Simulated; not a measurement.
`N=C([SiH3])BO` + `FBS` → `OBBS` + `N=C(F)[SiH3]`  (redistribution)

Gas-phase electronic energies from the program, PBE0-D4/def2-TZVP geometries. CCSD(T)/CBS is the MP2 limit (def2-TZVPP, def2-QZVPP) plus CCSD(T) − MP2 in def2-TZVPP, frozen cores. This one scheme is used for every species. Functionals use def2-TZVPP. HSE06 is defined as in plane-wave codes. Each species was taken in one conformer, which may not be the lowest.

Task: Is it downhill or uphill in electronic energy at CCSD(T)/CBS, and by how much? (An estimate is asked.)

Result: Computed: Uphill: ΔE = +1.96 eV.

Task: What do these levels give: PBE0-D4, BHLYP-D4, CAM-B3LYP-D4, revPBE, BLYP, HSE06, LC-ωPBE, CCSD(T)/def2-SVP, CCSD/def2-TZVPP, CCSD(T)/def2-TZVPP, HF/def2-QZVPP, MP2/def2-QZVPP? (Best estimate.)

Result: The calculation gave: PBE0-D4 1.80, BHLYP-D4 1.95, CAM-B3LYP-D4 1.88, revPBE 1.68, BLYP 1.78, HSE06 1.78, LC-ωPBE 1.78, CCSD(T)/def2-SVP 2.05, CCSD/def2-TZVPP 1.97, CCSD(T)/def2-TZVPP 1.97, HF/def2-QZVPP 1.98, MP2/def2-QZVPP 2.03 eV.

Largest T1 diagnostic among the species: 0.016.

At CCSD(T), def2-SVP lies +0.09 eV from the extrapolated value and def2-TZVPP +0.01 eV. From r2SCAN to r2SCAN0 (25 % exact exchange), in def2-TZVPP and without D4, ΔE moves by +0.05 eV. Leaving LDA and LC-ωPBE aside and taking each functional with its dispersion term where it has one, the values, not all of them listed here, spread over 0.22 eV, from PBE-D4 to BHLYP-D4.

Wall times of runs on species here (5 to 11 atoms): CCSD(T)/def2-SVP single point (4 runs), 0.35 to 5.5 s each on 2 to 4 threads; PBE0-D4/def2-TZVPP single point (4 runs), 0.65 to 3.3 s each on 2 to 4 threads; MP2/def2-QZVPP single point (3 runs), 12 to 23 s each on 2 to 4 threads; CCSD(T)/def2-QZVPP single point, 3.1 min on 2 threads. They ran on Arm Neoverse V2 or virtual AMD Turin (where recorded). Some hosts were shared with other jobs. The program was a development build.
